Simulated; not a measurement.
Results of a calculation; reference values are marked as such.
The palladium ion Pd9+, configuration [Ar] 3d9 4s2 4p6 4d2 (not the ground configuration).

Level of theory: scalar-relativistic Kohn-Sham, PBE, spin-polarised, spherical densities, finite nucleus; open shells are filled with parallel spins first (spin-orbit coupling, left out, can overturn this in heavy ions); Fermi nuclear charge, rms radius 4.5318 fm (a radial shooting solver on a logarithmic mesh with Libxc functionals).

Energy parts (hartree):
total: -5009.83440
kinetic: 5198.28483
electron-nucleus: -11844.72062
Hartree: 1773.21066
exchange-correlation: -136.60927

Orbitals (lengths in bohr, moments of r in powers of bohr; r(max) is where P^2 peaks; r(90%) holds 90 % of the orbital's charge):
orbital  occ.  eigenvalue (hartree)   r(max)      <r^4>      <r>  r(90%)
1s up       1             -895.6986  0.02066  4.885e-06  0.03186  0.0571
1s down     1             -895.6981  0.02066  4.884e-06  0.03186  0.0571
2s up       1             -137.4549   0.1168  0.0008730   0.1383   0.214
2s down     1             -137.3606   0.1168  0.0008719   0.1383   0.214
2p up       3             -124.0365  0.09342  0.0006256   0.1206   0.196
2p down     3             -123.9654  0.09339  0.0006245   0.1205   0.196
3s up       1             -30.60433   0.3399    0.03978   0.3757   0.553
3s down     1             -30.50680   0.3401    0.03984   0.3759   0.553
3p up       3             -26.19907   0.3326    0.04219   0.3740   0.562
3p down     3             -26.09878   0.3328    0.04228   0.3743   0.562
3d up       5             -19.28736   0.2788    0.03929   0.3501   0.552
3d down     4             -19.16637   0.2792    0.03949   0.3506   0.553
4s up       1              -9.25350   0.8184      1.077   0.8778    1.26
4s down     1              -9.14505   0.8180      1.081   0.8780    1.26
4p up       3              -7.86425   0.8586      1.395   0.9293    1.34
4p down     3              -7.75568   0.8583      1.406   0.9303    1.35
4d up       2              -5.75457   0.9305      2.299    1.034    1.53
4d down     0              -5.64870   0.9312      2.349    1.038    1.54

The highest occupied level is 4d up at -156.59 eV. The spin density at the nucleus is -3.146 e/bohr^3 (1s -0.247, 2s -5.711, 3s 3.203, 4s -0.392). The density falls to 0.001 e/bohr^3 at r = 2.28 bohr. The electron density at the nucleus is 1.361e+05 e/bohr^3 (large components only).

Timing: the run behind this took 0.25 s of wall time on one thread (processor not recorded).
